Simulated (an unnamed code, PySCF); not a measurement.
Ag (SMILES [Ag-]), charge -1, singlet (core potentials on Ag). Base run: CASSCF(2,2)/def2-SVP (PySCF).

Input for PySCF:
```python
from pyscf import gto, scf, mcscf
import numpy

mol = gto.M(
    atom='''
Ag    0.00000000    0.00000000    0.00000000
''',
    basis='def2-svp',
    ecp={'Ag': 'def2-svp'},
    charge=-1,
    verbose=4,
)

mf = scf.RHF(mol)
mf.kernel()
mc = mcscf.CASSCF(mf, 2, 2)
mc.fix_spin_(ss=0.0)
mc.kernel()
occ = numpy.linalg.eigvalsh(mc.fcisolver.make_rdm1(mc.ci, mc.ncas, mc.nelecas))[::-1]
ss = mc.fcisolver.spin_square(mc.ci, mc.ncas, mc.nelecas)[0]
print('natural occupations', occ.round(4), ' <S^2>', round(ss, 4))
```

Programs used: unnamed code, PySCF; a row that names a program was run with it.

Variants of this job, named by their change:

```json
[
 {"change": "base", "ΔE vs base (mEh)": "0.000", "natural occupations": "1.92 0.08", "<S^2> of the state": "0.00"},
 {"change": "state_average = 2 states", "ΔE vs base (mEh)": "?", "natural occupations": "-", "<S^2> of the state": "-"},
 {"change": "code = unnamed", "ΔE vs base (mEh)": "0.000", "natural occupations": "-", "<S^2> of the state": "-"},
 {"change": "solver = newton", "ΔE vs base (mEh)": "0.000", "natural occupations": "1.92 0.08", "<S^2> of the state": "0.00"},
 {"change": "active space = 4 electrons, 3 orbitals", "ΔE vs base (mEh)": "-0.027", "natural occupations": "2.00 1.92 0.08", "<S^2> of the state": "0.00"},
 {"change": "correction = SC-NEVPT2", "ΔE vs base (mEh)": "-339.3", "natural occupations": "1.92 0.08", "<S^2> of the state": "0.00"},
 {"change": "start = MP2 natural orbitals", "ΔE vs base (mEh)": "0.000", "natural occupations": "1.92 0.08", "<S^2> of the state": "0.00"},
 {"change": "orbitals = fixed (CASCI)", "ΔE vs base (mEh)": "3.489", "natural occupations": "1.93 0.07", "<S^2> of the state": "0.00"},
 {"change": "orbitals = fixed (CASCI); correction = SC-NEVPT2", "ΔE vs base (mEh)": "-338.0", "natural occupations": "1.93 0.07", "<S^2> of the state": "0.00"},
 {"change": "active space = 6 electrons, 6 orbitals", "ΔE vs base (mEh)": "?", "natural occupations": "?", "<S^2> of the state": "0.00"},
 {"change": "active space = 4 electrons, 5 orbitals", "ΔE vs base (mEh)": "?", "natural occupations": "?", "<S^2> of the state": "0.00"}
]
```

Task: Some entries are withheld; supply them.

Result: 
- state_average = 2 states, ΔE vs base (mEh): 5.694
- active space = 6 electrons, 6 orbitals, ΔE vs base (mEh): -16.695
- active space = 6 electrons, 6 orbitals, natural occupations: 2.00 2.00 1.85 0.05 0.05 0.05
- active space = 4 electrons, 5 orbitals, ΔE vs base (mEh): -15.039
- active space = 4 electrons, 5 orbitals, natural occupations: 2.00 1.84 0.06 0.06 0.05

Active orbitals are taken around the Fermi level unless the row says otherwise; CASSCF can end in different local minima, and two programs can end on different orbitals. State-averaged rows give the lowest state.
